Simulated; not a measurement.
Question: The plutonium ion Pu66+, configuration [Ar] 3d10. Calculated with a radial shooting solver on a logarithmic mesh with Libxc functionals: Dirac Kohn-Sham, exchange-only PBE, spin-unpolarised, spherical densities, finite nucleus; Fermi nuclear charge, rms radius 5.8948 fm. Some entries of the table are withheld. Estimate them.

| orbital | occ. | eigenvalue (hartree) | r(max) (bohr) |
|---|---|---|---|
| 1s1/2 | 2 | -4639.149 | 0.007817 |
| 2s1/2 | 2 | -999.6926 | 0.04693 |
| 2p1/2 | 2 | (1) | (2) |
| 2p3/2 | 4 | (3) | (4) |
| 3s1/2 | 2 | (5) | 0.1313 |
| 3p1/2 | 2 | -349.3906 | (6) |
| 3p3/2 | 4 | -311.0376 | (7) |
| 3d3/2 | 4 | (8) | (9) |
| 3d5/2 | 6 | (10) | (11) |

Answer: 
(1) 2p1/2 eigenvalue (hartree): -972.1746
(2) 2p1/2 r(max) (bohr): 0.03324
(3) 2p3/2 eigenvalue (hartree): -814.5582
(4) 2p3/2 r(max) (bohr): 0.04240
(5) 3s1/2 eigenvalue (hartree): -361.6418
(6) 3p1/2 r(max) (bohr): 0.1211
(7) 3p3/2 r(max) (bohr): 0.1385
(8) 3d3/2 eigenvalue (hartree): -292.2654
(9) 3d3/2 r(max) (bohr): 0.1059
(10) 3d5/2 eigenvalue (hartree): -284.4013
(11) 3d5/2 r(max) (bohr): 0.1105

Timing: the calculation behind this needed 0.1 s (wall time) on one thread (processor not recorded).
